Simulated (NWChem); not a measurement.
```
           SMILES   formula       geometry optimised at
-  --------------  --------  --------------------------
A  C=C[Si](F)(F)F  C2H3F3Si  B3LYP/6-31G* (spherical d)
B   C1(C=CC=C1)=O     C5H4O               PBE0/def2-SVP
C      C#CC1=COC1     C5H4O               PBE0/def2-SVP
D      C#CC1=CCO1     C5H4O               PBE0/def2-SVP
```

Q: Rank by dipole moment, lowest first, as NWChem gives it at Hartree-Fock/def2-TZVP. Flexible species stand in one conformer each, which need not be the lowest.

A: C (0.62 D), D (1.60 D), A (2.96 D), B (3.83 D)
